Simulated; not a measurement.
Values are calculated unless marked as measured or tabulated.
Species: Rf5+. Configuration: [Rn] 5f12 6d1 (not the ground configuration). Level of theory: scalar-relativistic Kohn-Sham, r2SCAN, spin-polarised, spherical densities, finite nucleus; open shells are filled with parallel spins first (spin-orbit coupling, left out, can overturn this in heavy ions); meta-GGA in the generalised Kohn-Sham scheme; Fermi nuclear charge, rms radius 5.95 fm (estimated from 0.836 A^(1/3) + 0.57 fm) (a radial shooting solver on a logarithmic mesh with Libxc functionals).

Unscreened Slater integrals over Kohn-Sham orbitals (hartree). They are taken over the spin-up orbitals.

integral,value
"F0(6d,6d)",0.49456
"F2(6d,6d)",0.27026
"F4(6d,6d)",0.18375
"F0(6d,5f)",0.60339
"F2(6d,5f)",0.19819
"F4(6d,5f)",0.10353
"G1(6d,5f)",0.082961
"G3(6d,5f)",0.071080
"G5(6d,5f)",0.056333
"F0(6d,6p)",0.55497
"F2(6d,6p)",0.28109
"G1(6d,6p)",0.31821
"G3(6d,6p)",0.20231
"F0(6d,6s)",0.58298
"G2(6d,6s)",0.16100
"F0(5f,5f)",1.0201
"F2(5f,5f)",0.51579
"F4(5f,5f)",0.34106
"F6(5f,5f)",0.25217
"F0(5f,6p)",0.76124
"F2(5f,6p)",0.32096
"G2(5f,6p)",0.17694
"G4(5f,6p)",0.13681
"F0(5f,6s)",0.88003
"G3(5f,6s)",0.24891
"F0(6p,6p)",0.65910
"F2(6p,6p)",0.36335
"F0(6p,6s)",0.71755
"G1(6p,6s)",0.43910
"F0(6s,6s)",0.80520

Derived for the open shells (J is the average intra-shell exchange parameter used in DFT+U). 5f: F4/F2 = 0.661, F6/F2 = 0.489, J = (286 F2 + 195 F4 + 250 F6)/6435 = 0.04306 hartree. 6d: Racah B = F2/49 - 5 F4/441 = 0.003432 hartree, C = 35 F4/441 = 0.01458 hartree, C/B = 4.25, F4/F2 = 0.680, J = (F2 + F4)/14 = 0.03243 hartree.

The run behind this needed 0.39 s on one thread (processor not recorded).
